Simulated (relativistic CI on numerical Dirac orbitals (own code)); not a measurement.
What each ingredient does to the levels of Am XC

Base calculation: Dirac-Coulomb-Breit CI, separate exchange-only KLI orbitals for each configuration, model QED (radiative potential, 1s self-energy scaled to tabulated hydrogen-like ionisation energies), unscaled Slater integrals.

Configurations in the expansion (outside the closed core 1s2): 2s2 2p2, 2s 2p3, 2p4, 2s2 2p 3s, 2s2 2p 3p, 2p3 3s, 2s2 2p 3d, 2p3 3p, 2p3 3d, 2s 2p2 3s, 2s 2p2 3p, 2s 2p2 3d, 2s2 2p 4s, 2s2 2p 4p, 2s2 2p 4d, 2s2 2p 4f. Levels of other configurations are missing.

Variants: (1) non-relativistic limit. Shifts of the energy above 2s2 2p2 3P_0, in eV, for the lowest level and the first level of each name with at least 55 % of one term (blank where a level changes its place among those of its configuration and J or its character, or is not in the variant):

| Level | Base | Δ(1) |
| --- | --- | --- |
| 2s2 2p2 3P_0 | 0.0 | 0.0 |
| 2s2 2p2 3P_1 | 4683.5 | -4683.5 |
| 2s2 2p2 1D_2 | 4699.4 |  |
| 2s2 2p2 3P_2 | 9440.2 |  |
| 2s2 2p2 1S_0 | 9532.5 | -9423.0 |
| 2s 2p3 3D°_3 | 9850.0 | -9549.5 |
| 2s 2p3 3P°_0 | 9956.4 | -9602.8 |
| 2s 2p3 1D°_2 | 9991.6 |  |
| 2s 2p3 3P°_1 | 9998.8 |  |
| 2p4 3P_2 | 10488.4 | -9790.3 |
| 2p4 1S_0 | 10583.0 |  |
| 2p4 3P_1 | 15209.5 | -14511.4 |
| 2p4 1D_2 | 15225.6 | -14475.0 |
| 2s2 2p 3s 3P°_0 | 19249.6 | -3459.7 |
| 2s2 2p 3s 3P°_1 | 19253.0 | -3463.1 |
| 2s2 2p 3p 3D_1 | 19381.2 |  |
| 2s2 2p 3p 3P_0 | 19462.1 | -3561.0 |
| 2s 2p2 3s 3P_0 | 19752.6 | -3747.9 |
| 2p4 3P_0 | 20019.3 |  |
| 2s2 2p 3d 3F°_2 | 20885.9 |  |
| 2s2 2p 3s 3P°_2 | 24029.9 | -8239.9 |
| 2s2 2p 3s 1P°_1 | 24043.1 | -8236.0 |

At this charge energies of transitions that change n are usually good to better than 1 %, and those within a shell (Δn = 0) to a few per cent.

Ionisation energy from one configuration of each of the two ions, the ground ones as tabulated or assumed: base 33668.2 eV. The NIST ASD value (theoretical) is 33700 ± 300 eV.

LS names give the leading component of a level, which can be under half, so a name can repeat, a term be missing and a line seem to break the LS rules.

Time and hardware: of two timed runs behind this, the shorter took 0.17 s of wall time and the longer 0.6 s, on one thread (processor not recorded).
